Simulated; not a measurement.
The input (input.yaml):

```yaml
crystal:
  lattice:
    - [7.53, 0.0, 0.0]
    - [-3.765, 6.521171, 0.0]
    - [0.0, 0.0, 13.0]
  atoms:
    - { symbol: B, position: [0.0, 0.0, 0.07692308] }
    - { symbol: "N", position: [0.22222222, 0.11111112, 0.07692308] }
    - { symbol: B, position: [1.0e-08, 0.33333335, 0.07692308] }
    - { symbol: "N", position: [0.22222223, 0.44444446, 0.07692308] }
    - { symbol: B, position: [1.0e-08, 0.6666667, 0.07692308] }
    - { symbol: "N", position: [0.22222224, 0.77777781, 0.07692308] }
    - { symbol: B, position: [0.33333333, 0.0, 0.07692308] }
    - { symbol: "N", position: [0.55555556, 0.11111112, 0.07692308] }
    - { symbol: B, position: [0.33333334, 0.33333335, 0.07692308] }
    - { symbol: "N", position: [0.55555557, 0.44444446, 0.07692308] }
    - { symbol: B, position: [0.33333335, 0.6666667, 0.07692308] }
    - { symbol: "N", position: [0.55555557, 0.77777781, 0.07692308] }
    - { symbol: B, position: [0.66666667, 0.0, 0.07692308] }
    - { symbol: "N", position: [0.88888889, 0.11111112, 0.07692308] }
    - { symbol: B, position: [0.66666667, 0.33333335, 0.07692308] }
    - { symbol: "N", position: [0.8888889, 0.44444446, 0.07692308] }
    - { symbol: B, position: [0.66666668, 0.6666667, 0.07692308] }
    - { symbol: "N", position: [0.88888891, 0.77777781, 0.07692308] }
    - { symbol: H, position: [0.25925928, 0.96296301, 0.15923077] }
    - { symbol: H, position: [0.51851855, 1.37037043, 0.14769231] }
basis:
  ecutwfc: 420.0
kpoints:
  mp_grid: { grid: [2, 2, 1] }
hamiltonian:
  xc: pbe
  dispersion: d3bj
  pseudopotentials: { kind: paw, paw: { folder: soft_1 } }
scf:
  occupations: { method: gaussian, width: 0.05 }
  lower_state_search: "off"
relax:
  f_tol: 0.03
  max_steps: 60
  adjacent_minimum: "off"
```

Launched with:

```bash
$ dft run input.yaml --threads 1 --pin off --max-ram 3072MiB --backend cpu --events-out ev --progress --plain --runs-dir out
```

Hardware: 1 thread of Arm Neoverse V2, on a shared host.

Roughly how long does this run take, and how much memory?

54 s, with a peak of 0.68 GiB, for 9 ionic steps.
